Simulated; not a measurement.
Bonds to the group Y in football cage [(HSn)11(YSn)O14(OH)6]2+, six-coordinate site. Gas-phase values, no solvent. Each species was relaxed from one start; no search for lower structures was made at this level. In the def2 sets, heavy atoms carry core potentials. Strings in code marks are SMILES.

Calculation: PBE0-D3(BJ)/def2-SVP // PBE-D3(BJ)/def2-SVP.

| species | vertical electron affinity (Delta-SCF) (eV) | HOMO (eV) | HOMO–LUMO gap (eV) |
|---|---|---|---|
| Y = methyl (football cage [(HSn)11(methylSn)O14(OH)6]2+, six-coordinate site) | 6.42 | -13.21 | ? |
| Y = n-butyl (football cage [(HSn)11(n-butylSn)O14(OH)6]2+, six-coordinate site) | 6.38 | -12.56 | ? |
| Y = tert-butyl | 6.37 | -12.20 | 4.82 |
| Y = allyl (football cage [(HSn)11(allylSn)O14(OH)6]2+, six-coordinate site) | ? | -11.71 | 4.26 |
| Y = benzyl (football cage [(HSn)11(benzylSn)O14(OH)6]2+, six-coordinate site) | ? | -11.27 | 3.93 |
| Y = trifluoromethyl (football cage [(HSn)11(trifluoromethylSn)O14(OH)6]2+, six-coordinate site) | 6.61 | -13.32 | 5.68 |

Problem. Some entries are withheld; supply them.

Solution. 
- Y = methyl (football cage [(HSn)11(methylSn)O14(OH)6]2+, six-coordinate site), HOMO–LUMO gap (eV): 5.76
- Y = n-butyl (football cage [(HSn)11(n-butylSn)O14(OH)6]2+, six-coordinate site), HOMO–LUMO gap (eV): 5.16
- Y = allyl (football cage [(HSn)11(allylSn)O14(OH)6]2+, six-coordinate site), vertical electron affinity (Delta-SCF) (eV): 6.44
- Y = benzyl (football cage [(HSn)11(benzylSn)O14(OH)6]2+, six-coordinate site), vertical electron affinity (Delta-SCF) (eV): 6.34
